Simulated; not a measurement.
Relaxation of CH6BFO (10 atoms, charge 0, multiplicity 1), to a largest force component of 0.03 eV/Å in at most 50 steps.

Computed with an electronic-structure code, RHF/def2-SVP.

```xyz
10
Properties=species:S:1:pos:R:3
B 0.059 0.569 -0.222
F -0.029 -0.496 2.071
C 1.438 0.087 -0.825
H 1.565 -0.988 -0.683
H 1.426 0.254 -1.908
H 2.311 0.600 -0.415
H -0.968 -0.011 -0.447
O -0.073 1.743 0.493
H 0.743 2.208 0.603
H -0.398 0.331 2.161
```

Where does it end, and by what steps?

It converged. After 22 steps the energy has fallen by 0.191 eV; F2 moved furthest, 1.95 Å.

```csv
step,energy less start (eV),largest force component (eV/Å),accepted
0,0.0000,0.746,yes
1,-0.0420,1.215,yes
2,-0.0525,1.833,yes
3,-0.0514,1.407,no
4,-0.0965,0.228,yes
5,-0.1092,0.179,yes
6,-0.1200,0.431,yes
7,-0.1290,0.514,yes
8,-0.1335,0.593,yes
9,-0.1459,0.282,yes
10,-0.1546,0.242,yes
11,-0.1553,0.875,yes
12,-0.1686,0.398,yes
13,-0.1785,0.135,yes
14,-0.1802,0.132,yes
15,-0.1852,0.230,yes
16,-0.1871,0.207,yes
17,-0.1889,0.167,yes
18,-0.1899,0.098,yes
19,-0.1903,0.107,yes
20,-0.1903,0.105,yes
21,-0.1907,0.060,yes
22,-0.1909,0.005,yes
```

```xyz
10
Properties=species:S:1:pos:R:3
B 0.402 0.165 -0.164
F -1.439 0.547 2.929
C 1.496 0.294 -1.293
H 1.940 -0.687 -1.485
H 1.024 0.602 -2.231
H 2.302 0.997 -1.066
H -0.551 -0.554 -0.287
O 0.469 0.848 1.009
H 1.219 1.415 1.109
H -0.786 0.670 2.307
```

Run time: 23 s on 1 thread of Intel(R) Xeon(R) 6975P-C (Granite Rapids) (shared host), peak memory 0.16 GiB.
